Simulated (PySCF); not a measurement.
Several orderings of computed values.

Each SMILES stands for a single optimised conformer of the isolated species, non-relativistic unless stated; the electronic structure was computed with PySCF and density fitting.

Dipoles, sizes and rotational constants follow the conformer. The torsions of the flexible species, by atom-mapped SMILES:
- `[CH3:1][S:2](=[O:3])(=[O:4])[CH2:5][CH2:6][OH:7]`: C1–S2–C5–C6 76°, S2–C5–C6–O7 67°, H–O7–C6–C5 -54°
- `[CH:1]#[C:2][GeH2:3][NH2:4]`: H–N4–Ge3–C2 -62°, H–N4–Ge3–C2 62°
- `[CH3:1][C@@H:2]([CH2:3][F:4])[C@@H:5]([CH3:6])[CH:7]([F:8])[F:9]`: C1–C2–C3–F4 -178°, C1–C2–C5–C6 -50°, C2–C5–C7–F8 51°
- `[OH:1][B:2]([OH:3])[c:4]1[cH:5][cH:6][cH:7][cH:8][cH:9]1`: O1–B2–C4–C5 3°, H–O1–B2–O3 0°, H–O3–B2–O1 -179°
- `[CH3:1][CH:2]([CH3:3])[O:4][SiH2:5][PH3+:6]`: C1–C2–O4–Si5 -28°, C2–O4–Si5–P6 -172°
- `[CH3:1][c:2]1[p:3][cH:4][cH:5][p:6][c:7]1[CH:8]1[CH2:9][CH2:10]1`: P6–C7–C8–C9 -97°
- `[CH3:1][NH2+:2][CH2:3][O:4][CH3:5]`: C1–N2–C3–O4 -174°, N2–C3–O4–C5 -93°
- `[CH3:1][CH2:2][O:3][S:4]([CH3:5])(=[O:6])=[O:7]`: C1–C2–O3–S4 -128°, C2–O3–S4–C5 -93°

Question: Rank by dipole moment, lowest first (CAM-B3LYP/def2-SVPD at PBE0-D3(BJ)/def2-SVP geometries).
A. `[NH2][GeH2][C]#C`
B. `C[C@@H](CF)[C@@H](C)C(F)F`
C. `OB(O)c1ccccc1`
D. `CS(=O)(=O)CCO`

Answer: A (1.13 D), C (1.29 D), B (2.03 D), D (5.02 D).

Q: By how much do the two ends of that ranking differ?

A: By 3.89 D, between `CS(=O)(=O)CCO` and `C#[C][GeH2][NH2]`.

Question: Rank by lowest singlet excitation, highest first (TDDFT CAM-B3LYP/def2-SVPD at PBE0-D3(BJ)/def2-SVP geometries).
A. `Cc1pccpc1C1CC1`
B. `C[NH2+]COC`
C. `CC(C)O[SiH2][PH3+]`
D. `C#[C][GeH2][NH2]`

Answer: B (7.62 eV), C (6.49 eV), D (6.00 eV), A (4.19 eV).

Question: Rank by static isotropic polarisability, highest first (CAM-B3LYP/def2-SVPD at PBE0-D3(BJ)/def2-SVP geometries).
A. `C[C@@H](CF)[C@@H](C)C(F)F`
B. `CS(=O)(=O)CCO`
C. `CC(C)O[SiH2][PH3+]`
D. `c1pc(C)c(pc1)C1CC1`
E. `C[NH2+]COC`

Answer: D (142.4 au), C (87.4 au), A (74.9 au), B (68.5 au), E (48.0 au).

Q: Give the two extremes of that set as polarisability volumes in Å³.

A: `C[NH2+]COC`: 7.12 Å³; `Cc1pccpc1C1CC1`: 21.10 Å³.

Question: Rank by lowest triplet excitation (Tamm–Dancoff), lowest first (TDA CAM-B3LYP/def2-SVPD at PBE0-D3(BJ)/def2-SVP geometries).
A. `Cc1pccpc1C1CC1`
B. `C#[C][GeH2][NH2]`
C. `CC(C)O[SiH2][PH3+]`
D. `[H][Ge]([H])([H])[Cl]`

Answer: A (2.45 eV), B (4.96 eV), C (6.26 eV), D (6.37 eV).

Question: Rank by electronic spatial extent ⟨r²⟩ about the centre of nuclear charge, highest first (CAM-B3LYP/def2-SVPD at PBE0-D3(BJ)/def2-SVP geometries).
A. `C(S(=O)(=O)C)CO`
B. `[GeH3][Cl]`
C. `C#[C][GeH2][NH2]`
D. `OB(O)c1ccccc1`
E. `FC([C@H](C)[C@@H](C)CF)F`
F. `CC1=PC=CP=C1C1CC1`

Answer: F (1943 bohr²), E (1316 bohr²), D (1268 bohr²), A (897 bohr²), C (512 bohr²), B (296 bohr²).

Q: Give the two extremes of that set in Å².

A: `[H][Ge]([H])([H])[Cl]`: 83 Å²; `Cc1pccpc1C1CC1`: 544 Å².

Question: Rank by smallest rotational constant, highest first (PBE0-D3(BJ)/def2-SVP).
A. `C[NH2+]COC`
B. `[H][Ge]([H])([H])[Cl]`
C. `C#[C][GeH2][NH2]`
D. `C[C@@H](CF)[C@@H](C)C(F)F`
E. `CCOS(C)(=O)=O`
F. `O([SiH2][PH3+])C(C)C`

Answer: B (4.270 GHz), C (2.422 GHz), A (2.254 GHz), E (1.432 GHz), D (0.980 GHz), F (0.890 GHz).

Q: Give the two extremes of that set in cm⁻¹.

A: `CC(C)O[SiH2][PH3+]`: 0.0297 cm⁻¹; `[H][Ge]([H])([H])[Cl]`: 0.1424 cm⁻¹.

Wall times with 5 to 20 atoms in the input: PBE0-D3(BJ)/def2-SVP geometry optimisation (6 runs), 9.2 s to 3.8 min each; TDDFT CAM-B3LYP/def2-SVPD (8 runs), 6.5 s to 17 min each. They ran on one thread of Arm Neoverse N1 (where recorded). The times give a sense of scale, and aren't a controlled comparison. Some hosts were shared with other jobs, which can slow a run.
